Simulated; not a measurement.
Bk XXVI, configuration [Xe] 4f14 5d4 (the NIST ground configuration). Method: Dirac Kohn-Sham, relativistic LDA (MacDonald-Vosko exchange, VWN5 correlation), spin-unpolarised, spherical densities, finite nucleus; open shells fill j = l - 1/2 first; Fermi nuclear charge, rms radius 5.82 fm (estimated from 0.836 A^(1/3) + 0.57 fm); computed with a radial shooting solver on a logarithmic mesh with Libxc functionals. Some entries of the table are withheld. Estimate them.

| orbital | occ. | eigenvalue (hartree) | r(max) (bohr) |
|---|---|---|---|
| 1s1/2 | 2 | -4824.123 | 0.007411 |
| 2s1/2 | 2 | -939.3816 | (1) |
| 2p1/2 | 2 | (2) | 0.03157 |
| 2p3/2 | 4 | (3) | 0.04113 |
| 3s1/2 | 2 | -258.5202 | 0.1271 |
| 3p1/2 | 2 | -244.7211 | 0.1172 |
| 3p3/2 | 4 | -202.4183 | 0.1360 |
| 3d3/2 | 4 | -180.5763 | 0.1040 |
| 3d5/2 | 6 | -172.1968 | 0.1089 |
| 4s1/2 | 2 | -84.41799 | 0.2814 |
| 4p1/2 | 2 | -78.03387 | 0.2764 |
| 4p3/2 | 4 | -66.57440 | 0.3121 |
| 4d3/2 | 4 | -56.41327 | 0.2984 |
| 4d5/2 | 6 | -54.31710 | 0.3084 |
| 4f5/2 | 6 | -40.89180 | 0.2574 |
| 4f7/2 | 8 | -40.31013 | 0.2617 |
| 5s1/2 | 2 | -35.38445 | 0.5660 |
| 5p1/2 | 2 | -32.67939 | 0.5759 |
| 5p3/2 | 4 | -29.35739 | 0.6394 |
| 5d3/2 | 4 | -25.18403 | 0.6649 |
| 5d5/2 | 0 | -24.60231 | 0.6826 |

Answer. 
(1) 2s1/2 r(max) (bohr): 0.04496
(2) 2p1/2 eigenvalue (hartree): -909.6757
(3) 2p3/2 eigenvalue (hartree): -729.1257

The calculation behind this took 0.13 s of wall time on one thread (processor not recorded).
